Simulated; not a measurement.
The lawrencium ion Lr+ inside a hard spherical wall (all orbitals vanish at R), configuration held at [Rn] 5f14 7s2 and not refilled when levels cross. Calculated with a radial shooting solver on a logarithmic mesh with Libxc functionals: scalar-relativistic Kohn-Sham, PBE, spin-unpolarised, spherical densities, point nucleus. Eigenvalues in eV, with the zero of energy where the potential of the charges vanishes at infinity; a dash marks a level that is unbound or too diffuse for the functional's potential to be trusted. A positive occupied level is held by the wall or, in an anion where self-interaction has pushed it up, behind a barrier. The pressure on the wall is -dE/dV.

| R (bohr) | E (hartree) | kinetic (hartree) | e(6s) | e(6p) | e(5f) | e(7s) | e(6d, empty) | e(7p, empty) | pressure (GPa) |
|---|---|---|---|---|---|---|---|---|---|
| free | -37549.0725 | 47051.442 | -79.081 | -37.733 | -19.717 | -11.472 | -8.021 | -5.944 | 0 |
| 20 | -37549.0725 | 47051.442 | -79.081 | -37.733 | -19.717 | -11.472 | -8.021 | -5.944 | < 0.0001 |
| 10 | -37549.0724 | 47051.443 | -79.075 | -37.726 | -19.710 | -11.467 | -8.014 | -5.891 | 0.00324 |
| 8 | -37549.0706 | 47051.466 | -78.993 | -37.647 | -19.629 | -11.393 | -7.933 | -5.563 | 0.100 |
| 7 | -37549.0646 | 47051.525 | -78.806 | -37.466 | -19.444 | -11.203 | -7.744 | -4.975 | 0.527 |
| 6 | -37549.0413 | 47051.705 | -78.329 | -37.009 | -18.969 | -10.620 | -7.230 | -3.516 | 2.72 |
| 4 | -37548.6033 | 47054.076 | -74.695 | -33.626 | -15.270 | -3.215 | -2.322 | 10.596 | 99.2 |
| 3 | -37546.7404 | 47063.057 | -66.774 | -25.796 | -6.599 | 19.609 | 10.327 | 45.925 | 1090 |
| 2.5 | -37542.9126 | 47080.154 | -55.797 | -13.322 | 5.905 | 56.203 | 29.535 | 95.793 | 4810 |
| 1.5 | -37473.9841 | 47338.197 | 68.075 | 149.41 | 117.82 | 452.50 | 247.75 | 565.52 | 239000 |

Timing: 10 timed runs behind this took 0.2 to 0.25 s of wall time each (median 0.23 s), on one thread (processor not recorded).
